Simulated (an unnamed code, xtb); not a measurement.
One start, two levels: CH7Si2 (intended: SMILES [SiH2]C[SiH3]), every atom displaced at random, sigma 0.10 A.

```xyz
10

Si    -0.4931     1.3744    -1.0275
C      0.4967    -0.0163    -0.4105
Si     0.0373    -0.9198     1.2237
H     -0.0822     2.0818    -2.2147
H     -1.9692     1.4227    -0.9672
H      0.4267    -0.7783    -0.9645
H      1.5428     0.0376    -0.6922
H      0.8858    -2.0986     1.6203
H     -1.2514    -1.2905     1.2300
H      0.4066     0.1870     2.2025
```
Charge 0, spin multiplicity 2.

With GFN2-xTB in xtb 6.7.1 the first stationary point (minimum) lies 33.3 kcal/mol below the start; the intended bonds are there; point group C1.

Question: What does PBE0/def2-TZVP, unrestricted as run in the unnamed code give from the same start?

Answer: The same connectivity: the first stationary point (minimum) lies 36.6 kcal/mol below the start; the intended bonds are there; point group C1.
Distances (Å): Si1–C2 1.876, Si1–H4 1.491, Si1–H5 1.490, C2–Si3 1.874, C2–H6 1.097, C2–H7 1.095, Si3–H8 1.488, Si3–H9 1.488, Si3–H10 1.487; angles (°): C2–Si1–H4 112.4, C2–Si1–H5 111.2, H4–Si1–H5 109.8, Si1–C2–Si3 114.2, Si1–C2–H6 108.7, Si1–C2–H7 108.9, Si3–C2–H6 108.9, Si3–C2–H7 108.8, H6–C2–H7 107.2, C2–Si3–H8 110.9, C2–Si3–H9 110.2, C2–Si3–H10 110.2, H8–Si3–H9 108.4, H8–Si3–H10 108.6 (the first ones only). GFN2-xTB: This xTB method has no spin polarisation; the multiplicity only sets the occupations.
PBE0: <S²> = 0.75. Bonds are judged by distance (1.2 times the sum of covalent radii, 1.32 for bridging hydrogen, 1.5 where pieces are held stiffly; atoms across a flat four-ring of two O, N, S or halogen bridges, and doubly bridged s-block atoms, are not joined).
